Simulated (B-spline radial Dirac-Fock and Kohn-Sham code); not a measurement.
**Auger decay of the 3s hole in Cm⁷⁺**

System: the Cm⁷⁺ ion, 1s2 2s2 2p6 3s2 3p6 3d10 4s2 4p6 4d10 4f14 5s2 5p6 5d10 5f5 6s2 6p4.

These are calculated numbers from a radial finite-basis atomic code; the model is independent-particle radiative and Coulomb Auger rates from relativistic LDA hole-state orbitals, with Dirac-Fock energies. Kinetic energies are configuration averages from the vacuum level; the two-hole energies are estimated from single-hole states.

```
transition  kinetic energy (eV)  width (meV)  share (%)
   M1-M2O3                    –          403        2.1
   M1-M3N3                126.6          724        3.7
   M1-M2O5                150.2          299        1.5
   M1-M4N1                260.9          543        2.8
   M1-M3N5                468.3          520        2.7
   M1-M5N1                476.2          735        3.8
   M1-M3N6                848.6         4290       22.0
   M1-M3N7                864.1         5140       26.3
   M1-M5N5               1303.0          338        1.7
   M1-M5N7               1699.4          372        1.9
```

A dash stands for an energy that rests on an unreliable hole state.

Coster-Kronig rates are the weakest part of this model and often come out 1.5 to 2.5 times too large. The listed channels hold 69 % of the non-radiative rate. Summed by principal shells, of 19.5 eV in all: MMN 75.6 %, MMO 13.6 %, MNN 6.7 %, MNO 1.9 %, MMP 1.8 %, MNP 0.2 %.
